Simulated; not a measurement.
Isolated molecules relaxed with PBE0-D4/def2-TZVP; ΔE leaves out vibrations. CBS: MP2 limit from def2 TZ/QZ plus the TZ coupled-cluster correction, frozen cores. One conformer a species, not always the lowest.

Reaction (ligand exchange at the Si–C bond): `C#CC([SiH3])[SiH3]` + `C=C=C(N)F` → `C=C=C(F)N[SiH3]` + `C#CC[SiH3]`

`C#CC([SiH3])[SiH3]`:

```xyz
13

C    -0.264   -0.465   -2.539
C    -0.040    0.003   -1.454
C     0.205    0.506   -0.126
Si   -1.424    0.607    0.831
Si    1.476   -0.589    0.750
H    -0.457   -0.867   -3.505
H     0.623    1.520   -0.168
H    -2.380    1.483    0.109
H    -1.158    1.171    2.182
H    -1.997   -0.754    0.970
H     0.928   -1.960    0.892
H     2.734   -0.630   -0.038
H     1.754   -0.025    2.098
```

`C=C=C(N)F`:

```xyz
9

C     0.955   -0.356    1.580
C     0.492    0.021    0.424
C    -0.029    0.444   -0.696
N    -1.292    0.197   -1.204
F     0.657    1.275   -1.497
H     1.609   -1.219    1.683
H     0.714    0.180    2.497
H    -1.276   -0.118   -2.166
H    -1.831   -0.425   -0.621
```

`C=C=C(F)N[SiH3]`:

Cartesian coordinates in Å:
```
C 2.009 -0.998 -0.654
C 1.064 -0.815 0.220
C 0.071 -0.629 1.049
F -0.079 -1.429 2.123
N -0.931 0.307 0.944
Si -1.339 1.089 -0.551
H 3.007 -0.586 -0.513
H 1.847 -1.575 -1.562
H -1.219 0.704 1.826
H -0.269 1.987 -1.060
H -1.615 0.048 -1.569
H -2.547 1.897 -0.252
```

`C#CC[SiH3]`:

Cartesian coordinates in Å:
```
C 0.479 -0.606 2.243
C 0.479 0.017 1.216
C 0.439 0.720 -0.046
Si -0.632 -0.207 -1.301
H 0.488 -1.147 3.160
H 0.035 1.728 0.086
H 1.448 0.831 -0.458
H -2.019 -0.324 -0.784
H -0.071 -1.560 -1.535
H -0.646 0.550 -2.582
```

```json
{"species": "`C#CC([SiH3])[SiH3]`", "CCSD(T)/def2-TZVPP energy (Eh)": "-696.94610"}
{"species": "`C=C=C(N)F`", "CCSD(T)/def2-TZVPP energy (Eh)": "-270.84196"}
{"species": "`C=C=C(F)N[SiH3]`", "CCSD(T)/def2-TZVPP energy (Eh)": "-561.11547"}
{"species": "`C#CC[SiH3]`", "CCSD(T)/def2-TZVPP energy (Eh)": "-406.68972"}
```

(1) Work out ΔE.

Largest T1 diagnostic among the species: 0.013.

## Answers

(1) ΔE = (-561.11547) + (-406.68972) − (-696.94610) − (-270.84196) = -0.01713 Eh = -0.47 eV. CCSD(T)/CBS gives -0.47 eV.

The D4 term adds +0.03 eV with B3LYP and +0.02 eV with PBE0; it sums over pairs of atoms, weighted by their polarisabilities, and B3LYP, whose exchange is more repulsive, gets the larger term. In def2-TZVPP, CCSD(T) changes the Hartree–Fock value by +0.12 eV (the triples alone add +0.02 eV) and MP2 changes it by +0.12 eV.

B3LYP here is the variant with VWN-RPA as its local correlation; programs differ in this.

Wall times of runs on species here (9 to 13 atoms): PBE0-D4/def2-TZVPP single point (4 runs), 2.4 to 4.1 s each on 2 to 4 threads; PBE0-D4/def2-TZVP relaxation (4 runs), 17 to 66 s each on 2 to 4 threads; PBE0-D4/def2-TZVP vibrational analysis (2 runs), 1.9 to 2.5 min each on 2 threads; CCSD(T)/def2-TZVPP single point (4 runs), 52 s to 5.9 min each on 2 to 4 threads. They ran on AMD EPYC 9R14 or Arm Neoverse V1. The hosts were shared with other jobs. The program was a development build.
